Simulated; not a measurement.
Basis-set extrapolation for C2H5FNSi, SMILES `C=C[Si](N)F` radical (PBE0-D4/def2-TZVP geometry, frozen core, the Gaussian-basis code of the program). Multiplicity 2, UHF reference.

|  | def2-TZVPP | def2-QZVPP |
| --- | --- | --- |
| HF | -521.624493 | -521.645262 |
| MP2 correlation | -0.875590 | -0.944583 |
| CCSD(T) correlation | -0.946922 | not run |

Energies in hartree. Use E(X) = E(∞) + A·exp(−7.88·√X) for Hartree–Fock and E(X) = E(∞) + B·X^(−2.97) for correlation, with X = 3 and 4, and add CCSD(T) minus MP2 of the smaller set to the MP2 limit.

Problem. What is the CCSD(T) energy at the basis-set limit?

Solution. HF limit: -521.645262 + (-0.020769) × 0.13774 = -521.64812. MP2 limit: -0.944583 + (-0.068993) × 0.74074 = -0.99569. Higher-order term: -0.946922 − (-0.875590) = -0.07133. Total: -522.71514 hartree, 3.91 eV below CCSD(T)/def2-TZVPP.

Wall-clock time of a run on this molecule: PBE0-D4/def2-TZVP relaxation, 37 s. It ran on one NVIDIA H100 GPU, with 2 threads of AMD EPYC 7R13. Shared host and GPU; development build.
